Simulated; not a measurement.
**Question.** Name a neutral molecule of Al, C and H with HOMO–LUMO gap (ωB97M-V/def2-TZVPP) between 8.80 and 9.10 eV and HOMO–LUMO gap (PBE/def2-TZVPP) between 3.45 and 3.75 eV (PBE0-D4/def2-TZVP geometry).

**Answer.** `C#CC#[C][AlH2]` (9.06 eV, 3.46 eV); `C=C[C](=C)[AlH2]` (9.10 eV, 3.56 eV). Other molecules can fit too; these were computed, each in one conformer that needn't be the lowest.

Wall time of a run on species here: PBE0-D4/def2-TZVP vibrational analysis, 3.7 min. It ran on 2 threads of Arm Neoverse N1. Shared host; development build.
